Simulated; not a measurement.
Reactions of CH$_{7}$BSi (`B[SiH2]C`).

Isolated molecules relaxed with PBE0-D4/def2-TZVP; ΔE leaves out vibrations. CBS: MP2 limit from def2 TZ/QZ plus the TZ coupled-cluster correction, frozen cores. This one scheme is used for every species. Functionals use def2-TZVPP. B3LYP here is the variant with VWN-RPA as its local correlation; programs differ in this. For Ge outer-core shells are correlated without core-valence functions, which leaves a few kJ/mol of doubt a bond. Scalar relativity is left out up to krypton. One conformer a species, not always the lowest.

```csv
reaction,CCSD(T)/CBS(def2) (kJ/mol)
`B[SiH2]C` + BH₃ → `B[SiH2]B` + CH₄,-1
`B[SiH2]C` + `CN[SiH3]` → `C[SiH2]N(C)[SiH3]` + BH₃,-80
`B[SiH2]C` + `BO` → `C[SiH2]BO` + BH₃,?
`B[SiH2]C` + `OB[SiH2][AlH2]` → `BOB[SiH2][AlH2]` + `C[SiH3]`,-139
`B[SiH2]C` + `CCNC(C)(C)C` → `BN(CC)C(C)(C)C` + `C[SiH3]`,-180
`B[SiH2]C` + `N[SiH2]F` → `B[SiH2]N[SiH2]F` + CH₄,-55
`B[SiH2]C` + `[OH][GeH2][F]` → `B[O][GeH2][F]` + `C[SiH3]`,-164
`B[SiH2]C` + HCl → `B[SiH2]Cl` + CH₄,-104
`B[SiH2]C` + `C#CS` → `BSC#C` + `C[SiH3]`,?
`B[SiH2]C` + `CNC` → `BN(C)C` + `C[SiH3]`,?
```

Task: Fill in the missing values. (Estimate.)

Result: the program gave: `B[SiH2]C` + `BO` → `C[SiH2]BO` + BH₃: +5.6 kJ/mol; `B[SiH2]C` + `C#CS` → `BSC#C` + `C[SiH3]`: -88.4 kJ/mol; `B[SiH2]C` + `CNC` → `BN(C)C` + `C[SiH3]`: -189.8 kJ/mol.

Largest T1 diagnostic: 0.017, for `BOB[SiH2][AlH2]`.

Wall-clock times of runs on species here: PBE0-D4/def2-TZVP vibrational analysis (21 runs), 1.5 s to 5 min each. They ran on 2 to 4 threads of various AMD EPYC, Arm Neoverse and Intel Xeon processors (where recorded), plus one NVIDIA H100 GPU for one of the runs. Some shared hosts and GPUs; development build.
